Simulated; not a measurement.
The rutherfordium ion Rf11+, 93 electrons, occupied as [Rn] 5f7 (the NIST ground configuration). Calculated with a radial shooting solver on a logarithmic mesh with Libxc functionals: Dirac Kohn-Sham, PBEsol, spin-unpolarised, spherical densities, point nucleus; open shells are shared between the two j in proportion to 2j + 1.

Normalised radial functions P(r) = r R(r) (large component), r in bohr:

r           6d3/2
0.001329   0.0001
0.001787   0.0003
0.002384   0.0005
0.003179   0.0010
0.004274   0.0018
0.005701   0.0035
0.007604   0.0068
0.01022    0.0133
0.01363    0.0251
0.01819    0.0464
0.02445    0.0832
0.03261    0.1379
0.04349    0.2079
0.05848    0.2729
0.07799    0.2788
0.104      0.1647
0.1399    -0.0904
0.1865    -0.3422
0.2508    -0.3434
0.3345     0.0271
0.4461     0.4832
0.5998     0.4970
0.8       -0.0916
1.067     -0.7938
1.435     -1.0076
1.913     -0.6588
2.552     -0.2322
3.431     -0.0360
4.576     -0.0022

6d3/2 (empty): eigenvalue -148.48 eV, 3 radial nodes at r = 0.127, 0.329, 0.772 bohr, <r> = 1.43 bohr, 90 % of the charge inside 2.01 bohr.

The calculation behind this took 0.2 s of wall time on one thread (processor not recorded).
